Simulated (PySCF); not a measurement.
Vertical excitations of a molecule C2H4F2OSi from TDDFT-M06-2X/def2-SVPD (PySCF), as energy in eV (oscillator strength): 3.02 (0.001), 7.35 (0.010), 7.42 (0.002), 7.51 (0.054), 7.57 (0.017), 7.63 (0.000), 7.91 (0.001), 7.97 (0.423), 8.39 (0.000), 8.50 (0.001). Lowest triplet (TDA): 2.56 eV. The structure is a stationary point at PBE-D3(BJ)/def2-SVP. One conformer was computed; it need not be the lowest.

Question: Which structure fits?
A) F[C@@H]1CO[Si@H]1F
B) O=C([SiH3])C(F)F
C) CC(=O)[SiH](F)F
D) O[SiH2]/C(F)=C\F

Answer: B, O=C([SiH3])C(F)F
